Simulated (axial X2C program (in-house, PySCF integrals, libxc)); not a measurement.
# NhF²⁺: from the spin-free to the two-component result

Computed with an in-house relativistic program for diatomic molecules. Spin-free means the one-electron spin-free X2C Hamiltonian; two-component (2c) means X2C with spin–orbit coupling and atomic mean-field two-electron Coulomb and Gaunt terms, so the difference of the two also holds small scalar two-electron terms. Basis: Nh dyall-v2z [12s14p11d7f], F dyall-v2z [5s4p1d] (cores contracted in-house); Gaussian nuclei, density fitting, unrestricted open shells. Masses: Nh 286 u (mass number), F 18.998 u.

Spin-free state: M_S = 0, Λ = 0 (closed shell); fragments Nh+ + F+.

| level | Re (Å) | ωe (cm⁻¹) | μ (D) |
| --- | --- | --- | --- |
| TPSSh | 1.978 | 506.4 | 0.04 |

Dipoles are positive if F is the positive end and refer to the centre of mass.

Two-component determinant lowest at the distance of the search:

Ω = 0 (closed shell); fragments Nh+ + F+.

```
level  Re (Å)  ωe (cm⁻¹)  μ (D)
TPSSh   1.947      537.7   0.14
```

From the two tables, how do the constants change at the TPSSh level (2c against spin-free)?

At the TPSSh level Re drops by 0.031 Å and ωe rises by 31.3 cm⁻¹.

The closed shell is kept restricted, so the energy runs too high when the bond is stretched far. A 2c atom that is not at its ground J level misses part of its spin–orbit lowering, and De is too large by that part (0.04 eV or less for light atoms). This holds for TPSSh. Without a current term, density functionals place determinants with orbital angular momentum somewhat too high. The state is one determinant with fixed occupations, lowest in a PBE0 search at one distance only: followed along the bond, the spin-free determinant M_S = 1, Λ = 1 reaches 0.48 eV lower at PBE0, so the state shown is not the lowest.

Time and hardware: of two timed runs behind this (inputs of 2 atoms), the shorter took 5.6 s of wall time and the longer 7.9 s, on one thread of Arm Neoverse V1. The hosts were shared with other jobs.
